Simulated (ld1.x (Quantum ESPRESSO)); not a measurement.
## Building the ultrasoft potential for lithium (LDA (PZ), non-relativistic).

* Element: Li (Z = 3)
* Generator: ld1.x (Quantum ESPRESSO) 7.5
* Type: ultrasoft
* Functional: LDA (PZ)
* Relativity: non-relativistic
* Frozen core: [He]
* Valence charge: 1
* Reference configuration: 2s0.5 2p0 (charge +0.5)
* Partial waves: 2s (bound): rcut 0.60, rcutus 0.70 bohr; 2s channel at 0.65 Ry: rcut 0.60, rcutus 0.70 bohr; 2p (bound, empty): rcut 3.90, rcutus 4.30 bohr; 2p channel at 1.25 Ry: rcut 3.90, rcutus 4.30 bohr
* Local potential: all-electron potential smoothed inside 2.70 bohr (lloc = -2)
* Core correction: none
* Augmentation charge: built from norm-conserving waves at rcut, not smoothed further

All-electron outer shells of the reference configuration (LDA (PZ), non-relativistic, ld1.x):

```json
{"shell": "2s", "level (eV)": "-5.32", "outermost node (bohr)": "0.84", "outermost maximum (bohr)": "2.90"}
{"shell": "2p", "level (eV)": "-3.36", "outermost node (bohr)": "–", "outermost maximum (bohr)": "3.28"}
```

Does the generator finish with these settings?

No. ld1.x (Quantum ESPRESSO) 7.5 stopped with "run_pseudo: Errors in PS-KS equation": the pseudo-atom solver did not find the valence states with the expected number of nodes, which is the usual sign of a ghost state. The 2s radius of 0.60 bohr lies inside the outermost node of the all-electron wave at 0.84 bohr. Before that it printed "Warning: n=1, l=0 expected 0 nodes, found 1".

The run behind this lasted 0.2 s of wall time on one thread (processor not recorded).
